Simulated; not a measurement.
PBE against B3LYP (VWN5) for CH4GaN (SMILES [H]/N=[CH]/[GaH2]), multiplicity 1. Each level is taken at its own relaxed geometries (where no basis is named, def2-TZVP; DFT functionals carry a dispersion term only where D3 is named).

The structure compared is the lowest at B3LYP (VWN5) among those that both levels reach and that pass the checks made (modes over 15 cm⁻¹, clear bonding, no singlet with degenerate open orbitals and, where defined, T1 under 0.022 for singlets or 0.03 for open shells and <S²> within 0.1 of the pure value). Its geometry at B3LYP (VWN5):

```xyz
7

H      2.4012     0.4746    -0.0686
N      1.4106     0.7400    -0.0249
C      0.6410    -0.2763    -0.0312
Ga    -1.3350     0.0406     0.0480
H      1.0475    -1.2990    -0.0793
H     -2.3110    -1.1963     0.0361
H     -1.8542     1.5165     0.1199
```
Charge 0, spin multiplicity 1.

At PBE another end (bonds 1 C–Ga, 1 C–H, 1 C–N, 2 Ga–H, 1 Ga–N, 1 H–N; Cs) lies 0.4 kcal/mol lower; it is left out because it fails a check (borderline bonding).

```csv
quantity,PBE,B3LYP (VWN5),PBE − B3LYP (VWN5)
N[CH][GaH] (C1) above [NH][CH][GaH2] (Cs) (kcal/mol),10.3,13.7,-3.4
[H][Ga]1[CH2][NH]1 (Cs) above [NH][CH][GaH2] (Cs) (kcal/mol),6.6,11.9,-5.3
mean C–Ga bond (Å),2.004,2.003,+0.002
mean C–H bond (Å),1.111,1.102,+0.010
mean Ga–H bond (Å),1.578,1.571,+0.007
mean N–C bond (Å),1.284,1.275,+0.009
mean N–H bond (Å),1.037,1.026,+0.010
highest mode (cm⁻¹),3239,3336,-97
harmonic zero-point energy (kcal/mol),25.99,26.82,-0.83
```

Energy differences are electronic, without zero-point terms. The ab initio and DFT runs are restricted. Only some starts were tried; other isomers or loose complexes may lie lower. Modes are matched by rank, not by symmetry. 

B3LYP (VWN5) is itself an approximate functional, so these are differences between two approximations. Differences are taken before rounding.
The multiplicity was held at 1; other spin states were not compared, and one may lie lower.
Bonds are judged by distance (1.2 times the sum of covalent radii, 1.32 for bridging hydrogen, 1.5 where pieces are held stiffly; atoms across a flat four-ring of two O, N, S or halogen bridges, and doubly bridged s-block atoms, are not joined).
